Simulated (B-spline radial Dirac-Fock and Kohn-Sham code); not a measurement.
# What relativity does to the binding energies of Pa²⁷⁺

System: protactinium as Pa²⁷⁺ in the configuration [Kr] 4d10 4f14 5s2 5p2.

Both columns are ΔSCF binding energies of the configuration average from an atomic code on a B-spline grid: non-relativistic Hartree-Fock with a point nucleus, and Dirac-Fock with a finite nucleus and the Coulomb interaction alone, averaged over the two j levels with weights 2j+1.

| shell | Hartree-Fock (eV) | Dirac-Fock (eV) | shift (eV) | shift (%) |
| --- | --- | --- | --- | --- |
| 1s | 99517.9 | 114057.9 | +14540.06 | +14.61 |
| 2s | 17944.7 | 21956.3 | +4011.61 | +22.36 |
| 2p | 17353.7 | 18739.7 | +1386.06 | +7.99 |
| 3s | 5078.9 | 6117.5 | +1038.62 | +20.45 |
| 3p | 4791.4 | 5195.2 | +403.79 | +8.43 |
| 3d | 4261.8 | 4242.6 | -19.24 | -0.45 |
| 4s | 1805.8 | 2095.9 | +290.10 | +16.06 |
| 4p | 1671.5 | 1783.1 | +111.62 | +6.68 |
| 4d | 1424.7 | 1422.2 | -2.52 | -0.18 |
| 4f | 1084.8 | 1057.1 | -27.62 | -2.55 |
| 5s | 843.3 | 932.8 | +89.47 | +10.61 |
| 5p | 790.4 | 824.9 | +34.53 | +4.37 |

Relativity binds 1s, 2s, 2p, 3s, 3p, 4s, 4p, 5s, 5p more strongly, among those listed most of all 2s in relative terms, and 3d, 4d, 4f more weakly, because the contracted s and p shells screen the nucleus better.

Values without a named source are computed, but for edge energies of neutral atoms, which are taken from tables.
